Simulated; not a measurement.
Reactions of C3H8SSi, SMILES `C=CS[SiH2]C`.

Computed with an electronic-structure code on PBE0-D4/def2-TZVP structures; ΔE is electronic, products minus reactants. CCSD(T)/CBS is the MP2 limit (def2-TZVPP, def2-QZVPP) plus CCSD(T) − MP2 in def2-TZVPP, frozen cores. This one scheme is used for every species. Functionals use def2-TZVPP. def2 core potentials past Kr. For Te outer-core shells are correlated without core-valence functions, which leaves a few kJ/mol of doubt a bond. Each species was taken in one conformer, which may not be the lowest.

| reaction | HF/CBS(def2) (kcal/mol) | r2SCAN-D4 (kcal/mol) | CCSD(T)/CBS(def2) (kcal/mol) |
| --- | --- | --- | --- |
| `C=CS[SiH2]C` + `OCO` → `C[SiH2]OCO` + `C=CS` | -11.3 | -7.1 | -7.1 |
| `C=CS[SiH2]C` + `CCO` → `CCO[SiH2]C` + `C=CS` | -12.3 | -8.1 | -8.1 |
| `C=CS[SiH2]C` + `[SiH3]O[SiH2]S` → `CS[SiH2]O[SiH3]` + `C=CS[SiH3]` | 14.0 | 14.4 | 13.9 |
| `C=CS[SiH2]C` + CH₃OH → `COC` + `C=CS[SiH3]` | 17.0 | 20.1 | 20.7 |
| `C=CS[SiH2]C` + `OB[SiH3]` → `C[SiH2]OB[SiH3]` + `C=CS` | -11.9 | -6.5 | -6.9 |
| `C=CS[SiH2]C` + `[SiH3][TeH]` → `C[SiH2][Te][SiH3]` + `C=CS` | -0.6 | -2.0 | -2.6 |
| `C=CS[SiH2]C` + `O[SiH3]` → `C[SiH2]O[SiH3]` + `C=CS` | -18.6 | -12.2 | -12.5 |

Largest T1 diagnostic: 0.014, for `OB[SiH3]`.

Wall times of runs on species here: PBE0-D4/def2-TZVP vibrational analysis (13 runs), 20 s to 6.1 min each. They ran on 2 to 4 threads of various Arm Neoverse and Intel Xeon processors (where recorded). Some shared hosts; development build.
